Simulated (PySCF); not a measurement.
## Rn⁺ (radon, charge +1) across methods

[Xe] 4f14 5d10 6s1 6p5 7s1, high-spin 4P determinant (an excited configuration). All numbers are calculated (PySCF 2.14, scalar relativity by spin-free X2C-1e, in aug-cc-pVTZ-DK3 (9s8p6d3f, 84 functions)).

| method | E (hartree) | mean ε 6p α (eV) | mean ε 6p β (eV) | mean ε 7s α (eV) | Σ⟨r²⟩ (bohr²) | ⟨S²⟩ |
| --- | --- | --- | --- | --- | --- | --- |
| LDA | -23544.57 | -20.342 | -18.995 | -7.771 | 79.05 | 3.751 |
| PBE0 | -23558.21 | -21.624 | -19.620 | -8.094 | 79.10 | 3.754 |
| r2SCAN | -23558.38 | -20.715 | -18.884 | -7.556 | 79.16 | 3.757 |
| PBEsol | -23551.87 | -20.190 | -18.740 | -7.611 | 78.79 | 3.753 |
| BHandHLYP | -23558.10 | -22.857 | -20.468 | -8.429 | 80.01 | 3.754 |
| PBE | -23558.62 | -20.143 | -18.689 | -7.584 | 78.91 | 3.753 |

**Question.** Estimate the same row for UHF.

**Answer.** E (hartree) = -23551.79190; mean ε 6p α (eV) = -25.182; mean ε 6p β (eV) = -21.151; mean ε 7s α (eV) = -9.163; Σ⟨r²⟩ (bohr²) = 80.95; ⟨S²⟩ = 3.760.

Spin-orbit coupling, absent here, splits the open shell strongly. The outer electron is Rydberg-like, and this basis confines it to a smaller radius and binds it less than a complete one would.
